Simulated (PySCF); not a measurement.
## Ionisation energy of Fm(93+) by level of theory

Fm(93+) [He] 2s2 2p3 (4S) → Fm(94+) [He] 2s2 2p2 (3P), as a difference of total energies. Calculation: PySCF 2.14, in an even-tempered Gaussian basis (18 s from 89 bohr⁻², ratio 2.2; 13 p from 120 bohr⁻², ratio 2.2; 5 d from 420 bohr⁻², ratio 2.4; 5 f from 630 bohr⁻², ratio 2.4; 4 g from 950 bohr⁻², ratio 2.4); scalar relativity by spin-free X2C-1e. Correlated levels: nothing frozen; virtual orbitals above 40 to 60 times the deepest correlated orbital energy dropped. The calculations carry no spin-orbit coupling.

```csv
method,ionisation energy (eV)
UHF,33631.4
LDA,33618.2
PBE,33622.9
PBE0,33625.3
r2SCAN,33632.8
BHandHLYP,33628.9
M06,33633.3
MP2 (all electrons),33632.2
SCS-MP2 (all electrons),33631.7
```

Spin-orbit coupling is strong in these open shells (close to jj coupling). The scalar numbers leave it out and a first-order estimate fails, so it can dominate the gap to the real levels.

For this ion Breit and QED terms and the two-electron picture change, all absent here, outweigh the differences among the correlated methods.

For comparison: 31800 ± 400 eV (theoretical estimate listed by NIST; NIST Atomic Spectra Database, ionization energies).
